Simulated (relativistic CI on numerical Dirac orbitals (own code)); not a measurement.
**Rn24+: q coefficients and field-shift factors**

Computed by Dirac-Coulomb-Breit CI, orbitals from a KLI potential per configuration, derivatives by finite differences, unscaled Slater integrals, QED left out (own radial code, finite nucleus).

Configurations in the expansion (outside the closed core [Kr] 4d10): 4f¹⁴5s², 4f¹⁴5s5p, 4f¹⁴5s5d, 4f¹³5s²5p, 4f¹⁴5p², 4f¹³5p³, 4f¹⁴5d², 4f¹³5p5d². Double excitations out of closed p, d and f shells are left out; levels of such configurations are missing from the list, as are those of other unlisted configurations, and high levels can miss mixing partners.

With x = (α/α₀)² − 1 an excitation energy changes as ω = ω₀ + qx; K = 2q/ω₀ is the relative enhancement. Terms are leading LS components, so labels can repeat. The field-shift factor is F = δν/δ⟨r²⟩ for the transition from the lowest level.

Lowest level 4f¹⁴5s² ¹S0.

| Level | ω₀ (cm⁻¹) | q (cm⁻¹) | K | F (GHz/fm²) |
| --- | --- | --- | --- | --- |
| 4f¹⁴5s5p ³P°0 | 397227 | 82860 | 0.417 | -1510 |
| 4f¹⁴5s5p ³P°1 | 431519 | 96220 | 0.446 | -1520 |
| 4f¹⁴5s5p ³P°2 | 758436 | 566100 | 1.49 | -1670 |
| 4f¹⁴5s5p ¹P°1 | 844154 | 552100 | 1.31 | -1650 |
| 4f¹⁴5p² ³P0 | 911666 | 187500 | 0.411 | -3050 |
| 4f¹³5s²5p ³D3 | 999626 | -739800 | -1.48 | 268 |
| 4f¹³5s²5p ³G4 | 1003588 | -739700 | -1.47 | 268 |
| 4f¹³5s²5p ³G3 | 1056897 | -688700 | -1.3 | 273 |
| 4f¹³5s²5p ³F2 | 1066070 | -684100 | -1.28 | 271 |
| 4f¹⁴5p² ³P1 | 1239937 | 657200 | 1.06 | -3210 |
| 4f¹⁴5p² ¹D2 | 1246250 | 655200 | 1.05 | -3140 |
| 4f¹³5s²5p ³G5 | 1357981 | -254300 | -0.375 | 103 |
| 4f¹³5s²5p ¹D2 | 1361575 | -250600 | -0.368 | 99.8 |

At this charge energies of transitions that change n are usually good to better than 1 %, and those within a shell (Δn = 0) to a few per cent.
